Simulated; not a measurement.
Start from `CCC[AsH2]` and change one atom or group to get `OCC[AsH2]`.

PBE0-D4/def2-TZVP geometries, multiplicity 1. Each molecule was computed in one conformer, which needn't be the lowest.

Scalar relativity is left out up to krypton.

```csv
property,`CCC[AsH2]`
size of the dipole moment (B3LYP/def2-TZVPP) / D,1.06
HOMO–LUMO gap (PBE0/def2-TZVPP) / eV,7.56
LUMO energy (B3LYP/def2-TZVPP) / eV,0.21
zero-point energy (PBE0-D4/def2-TZVP) / kJ/mol,288.2
HOMO–LUMO gap (ωB97M-V/def2-TZVPP) / eV,11.37
size of the dipole moment (ωB97M-V/def2-TZVPP) / D,1.04
```

Task: What does the change do to each property? (Estimate.)

Result: Computed: 
```
                                          property  `OCC[AsH2]`  shift
  size of the dipole moment (B3LYP/def2-TZVPP) / D         2.21   1.15
              HOMO–LUMO gap (PBE0/def2-TZVPP) / eV         7.70   0.14
               LUMO energy (B3LYP/def2-TZVPP) / eV         0.36   0.15
    zero-point energy (PBE0-D4/def2-TZVP) / kJ/mol        226.9  -61.3
           HOMO–LUMO gap (ωB97M-V/def2-TZVPP) / eV        11.47   0.10
size of the dipole moment (ωB97M-V/def2-TZVPP) / D         2.21   1.17
```

The zero-point energy changes by -61.3 kJ/mol with -6 modes. Dipoles are sizes alone; their direction can turn.

Positive LUMOs are unbound, so they and the gaps depend on the basis.

B3LYP here is the variant with VWN-RPA as its local correlation; programs differ in this.

Wall-clock times of runs on species here (11 to 13 atoms): PBE0-D4/def2-TZVPP single point (2 runs), 1.2 to 3.9 s each; B97M-V/def2-TZVPP single point (2 runs), 2.8 to 13 s each; PBE0-D4/def2-TZVP relaxation (2 runs), 7 to 40 s each; PBE0-D4/def2-TZVP vibrational analysis (2 runs), 70 s to 3 min each. They ran on 4 threads of AMD EPYC 9R45 (where recorded). Some hosts were shared, and the program was a development build.
